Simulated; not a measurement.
The structure below was handed to an optimiser as a first guess. Sn(OH)3 (intended: SMILES [OH][Sn]([OH])[OH]), all coordinates scaled by 0.88.

```xyz
7

Sn     0.2790     0.5377     0.3755
O      1.4036    -0.0722    -0.9579
H      1.9095    -0.7127    -0.7478
O     -0.1173    -0.9274     1.4247
H     -0.9303    -0.9977     1.6392
O     -1.3051     0.9675    -0.4645
H     -1.2393     1.2050    -1.2692
```
Charge 0, spin multiplicity 2.

Calculation: B3LYP (VWN5)-D3(BJ)/def2-TZVP with def2 ECPs, unrestricted.

After 8 energy evaluations the energy has fallen by 2.27 eV and the intended bonds are there. The end point (C3): minimum.

Final geometry:
Distances (Å): Sn1–O2 1.993, Sn1–O4 1.993, Sn1–O6 1.993, O2–H3 0.966, O4–H5 0.966, O6–H7 0.966; angles (°): O2–Sn1–O4 105.5, O2–Sn1–O6 105.5, O4–Sn1–O6 105.5, Sn1–O2–H3 112.7, Sn1–O4–H5 112.7, Sn1–O6–H7 112.7.

At the end point <S²> = 0.76. Spin–orbit coupling is left out, which matters for heavy atoms. Bonds are judged by distance (1.2 times the sum of covalent radii, 1.32 for bridging hydrogen, 1.5 where pieces are held stiffly; atoms across a flat four-ring of two O, N, S or halogen bridges, and doubly bridged s-block atoms, are not joined).
